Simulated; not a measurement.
Geometry optimisation, RKS LDA/def2-SVP.

Input file:

```yaml
crystal:
  periodic: [false, false, false]
  atoms:
    - { symbol: C, position_ang: [-0.0333, 0.3682, 1.6995] }
    - { symbol: C, position_ang: [0.9149, 0.0737, 0.8726] }
    - { symbol: Si, position_ang: [0.561, -0.7649, -0.7508] }
    - { symbol: Ga, position_ang: [-1.3964, -0.0887, -1.599] }
    - { symbol: F, position_ang: [-1.6699, -1.0496, -1.3205] }
    - { symbol: I, position_ang: [-1.7165, 2.0823, -1.6501] }
    - { symbol: H, position_ang: [-1.0881, 0.216, 1.4232] }
    - { symbol: H, position_ang: [0.169, 0.9131, 2.6293] }
    - { symbol: H, position_ang: [1.9487, 0.2898, 1.2091] }
    - { symbol: H, position_ang: [1.2007, 0.0151, -1.8031] }
    - { symbol: H, position_ang: [1.1752, -2.1119, -0.6898] }
basis:
  gaussian: { orbitals: def2-SVP }
hamiltonian:
  xc: lda
relax:
  f_tol: 0.015
  max_steps: 40
```

Launched with:

```bash
$ dft run input.yaml --threads 2 --pin off --max-ram 3072MiB --backend cpu --events-out ev --progress --plain --runs-dir out
```

Task: Where does it end, and by what steps?

Result: It did not converge within its limit. After 39 steps the energy has fallen by 37.459 eV; I6 moved furthest, 1.56 Å. The start is strongly strained (largest force component 177 eV/Å).

```json
{"step": "0", "energy less start (eV)": "0.0000", "largest force component (eV/Å)": "177.249", "accepted": "yes"}
{"step": "2", "energy less start (eV)": "-34.3581", "largest force component (eV/Å)": "12.588", "accepted": "yes"}
{"step": "4", "energy less start (eV)": "-36.9282", "largest force component (eV/Å)": "1.391", "accepted": "yes"}
{"step": "6", "energy less start (eV)": "-37.4104", "largest force component (eV/Å)": "0.278", "accepted": "yes"}
{"step": "8", "energy less start (eV)": "-37.4319", "largest force component (eV/Å)": "0.141", "accepted": "yes"}
{"step": "10", "energy less start (eV)": "-37.4399", "largest force component (eV/Å)": "0.038", "accepted": "yes"}
{"step": "12", "energy less start (eV)": "-37.4428", "largest force component (eV/Å)": "0.146", "accepted": "yes"}
{"step": "14", "energy less start (eV)": "-37.4438", "largest force component (eV/Å)": "0.067", "accepted": "yes"}
{"step": "16", "energy less start (eV)": "-37.4443", "largest force component (eV/Å)": "0.022", "accepted": "yes"}
{"step": "18", "energy less start (eV)": "-37.4447", "largest force component (eV/Å)": "0.021", "accepted": "yes"}
{"step": "20", "energy less start (eV)": "-37.4451", "largest force component (eV/Å)": "0.086", "accepted": "yes"}
{"step": "22", "energy less start (eV)": "-37.4452", "largest force component (eV/Å)": "0.218", "accepted": "no"}
{"step": "24", "energy less start (eV)": "-37.4456", "largest force component (eV/Å)": "0.233", "accepted": "no"}
{"step": "26", "energy less start (eV)": "-37.4479", "largest force component (eV/Å)": "0.023", "accepted": "yes"}
{"step": "28", "energy less start (eV)": "-37.4499", "largest force component (eV/Å)": "0.098", "accepted": "yes"}
{"step": "30", "energy less start (eV)": "-37.4513", "largest force component (eV/Å)": "0.140", "accepted": "yes"}
{"step": "32", "energy less start (eV)": "-37.4526", "largest force component (eV/Å)": "0.268", "accepted": "no"}
{"step": "34", "energy less start (eV)": "-37.4558", "largest force component (eV/Å)": "0.077", "accepted": "yes"}
{"step": "36", "energy less start (eV)": "-37.4574", "largest force component (eV/Å)": "0.082", "accepted": "yes"}
{"step": "38", "energy less start (eV)": "-37.4590", "largest force component (eV/Å)": "0.034", "accepted": "yes"}
{"step": "39", "energy less start (eV)": "-37.4570", "largest force component (eV/Å)": "0.287", "accepted": "no"}
```

```xyz
11
Properties=species:S:1:pos:R:3
C 0.216 0.844 1.647
C 1.064 0.012 1.028
Si 0.775 -0.753 -0.641
Ga -1.374 -0.218 -1.493
F -2.039 -1.169 -2.801
I -2.943 1.577 -0.825
H -0.749 1.151 1.194
H 0.448 1.274 2.640
H 2.016 -0.248 1.536
H 1.773 -0.268 -1.665
H 0.879 -2.257 -0.600
```

Run time: 120 s on 2 threads of Arm Neoverse V1 (shared host), peak memory 0.22 GiB.
